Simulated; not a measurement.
Consider the formal hydrolysis of the Sb–O bond: `CC[O][SbH][SiH3]` + H₂O → `[OH][SbH][SiH3]` + `CCO`.

Computed with an electronic-structure code on PBE0-D4/def2-TZVP structures; ΔE is electronic, products minus reactants. CCSD(T)/CBS is the MP2 limit (def2-TZVPP, def2-QZVPP) plus CCSD(T) − MP2 in def2-TZVPP, frozen cores. This one scheme is used for every species. Functionals use def2-TZVPP. B3LYP here is the variant with VWN-RPA as its local correlation; programs differ in this. Elements past krypton have def2 core potentials. For Sb outer-core shells are correlated without core-valence functions, which leaves a few kJ/mol of doubt a bond. Each species was taken in one conformer, which may not be the lowest.

CCSD(T)/CBS gives +2.0 kcal/mol.

(1) Another level gave +0.1 kcal/mol. Which?
A. B3LYP-D4/def2-TZVPP
B. HF/def2-TZVPP
C. MP2/def2-TZVPP
D. r2SCAN/def2-TZVPP

Largest T1 diagnostic among the species: 0.014.

## Answers

(1) D. r2SCAN 0.1, HF/def2-TZVPP -1.0, B3LYP-D4 1.2, MP2/def2-TZVPP 2.4 kcal/mol.

In def2-TZVPP, CCSD(T) changes the Hartree–Fock value by +2.7 kcal/mol (the triples alone add +0.5 kcal/mol) and MP2 changes it by +3.5 kcal/mol. The D4 term adds +2.0 kcal/mol with B3LYP and +1.2 kcal/mol with PBE0; it sums over pairs of atoms, weighted by their polarisabilities, and B3LYP, whose exchange is more repulsive, gets the larger term.

CCSD(T)/CBS has its own doubt, a few kJ/mol and more with outer-core shells, so smaller differences from it don't rank the levels.

Wall-clock times of runs on species here (3 to 9 atoms): CCSD(T)/def2-QZVPP single point, 1.4 s; PBE0-D4/def2-TZVP vibrational analysis (3 runs), 0.8 s to 2.1 min each. They ran on 2 threads of Arm Neoverse V1 (where recorded). Some hosts were shared, and the program was a development build.
